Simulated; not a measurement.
Reactions of CH8GeSSi (`[SiH3]S[CH2][GeH3]`).

Gas-phase electronic energies from the program, PBE0-D4/def2-TZVP geometries. CCSD(T)/CBS is the MP2 limit (def2-TZVPP, def2-QZVPP) plus CCSD(T) − MP2 in def2-TZVPP, frozen cores. This one scheme is used for every species. Functionals use def2-TZVPP. B3LYP here is the variant with VWN-RPA as its local correlation; programs differ in this. Elements past krypton have def2 core potentials. For Br, Ga, Ge, In, Te outer-core shells are correlated without core-valence functions, which leaves a few kJ/mol of doubt a bond. Scalar relativity is left out up to krypton. One conformer a species, not always the lowest.

| reaction | ωB97X-V (kcal/mol) | r2SCAN-D4 (kcal/mol) | B3LYP-D4 (kcal/mol) |
| --- | --- | --- | --- |
| `[SiH3]S[CH2][GeH3]` + `[GaH3]` → `[GaH2][GeH3]` + `CS[SiH3]` | -12.9 | -14.5 | -14.4 |
| `[SiH3]S[CH2][GeH3]` + `CNC[SiH2]Cl` → `CN[CH2][GeH3]` + `[SiH3]SC[SiH2]Cl` | -0.5 | -0.6 | -1.0 |
| `[SiH3]S[CH2][GeH3]` + `C[SiH2]N` → `C[SiH2]N[SiH3]` + `S[CH2][GeH3]` | -0.3 | 0.7 | -0.4 |
| `[SiH3]S[CH2][GeH3]` + `BS` → `BS[CH2][GeH3]` + `[SiH3]S` | -1.8 | -2.2 | -1.8 |
| `[SiH3]S[CH2][GeH3]` + H₂Te → `[GeH3][CH2][TeH]` + `[SiH3]S` | -3.7 | -3.7 | -3.7 |
| `[SiH3]S[CH2][GeH3]` + `[OH][In]([SH])[Br]` → `[SiH3][O][In]([SH])[Br]` + `S[CH2][GeH3]` | -10.7 | -9.4 | -10.7 |
| `[SiH3]S[CH2][GeH3]` + `BSC` → `CS[BH][GeH3]` + `CS[SiH3]` | -4.0 | -5.4 | -4.4 |
| `[SiH3]S[CH2][GeH3]` + `C=C[Si](O)(O)O` → `C=C[Si](O)(O)O[SiH3]` + `S[CH2][GeH3]` | -11.5 | -10.3 | -12.1 |

**Question.** Give the CCSD(T)/CBS values in the same order. (Best estimate.)

**Answer.** Computed: -13.0, -0.7, -0.1, -1.8, -5.5, -11.0, -4.0, -11.2 kcal/mol.

Largest T1 diagnostic: 0.015, for `BS`.

Wall-clock times of runs on species here (3 to 15 atoms): PBE0-D4/def2-TZVPP single point (21 runs), 0.25 to 8.5 s each on 2 to 4 threads, plus one NVIDIA H100 GPU for one of the runs; CCSD(T)/def2-TZVPP single point (21 runs), 0.75 s to 6.3 min each on 2 to 4 threads, plus one NVIDIA H100 GPU for 3 of the runs. They ran on various AMD EPYC, Arm Neoverse and Intel Xeon processors (where recorded). Some hosts and some GPUs were shared with other jobs. The program was a development build.
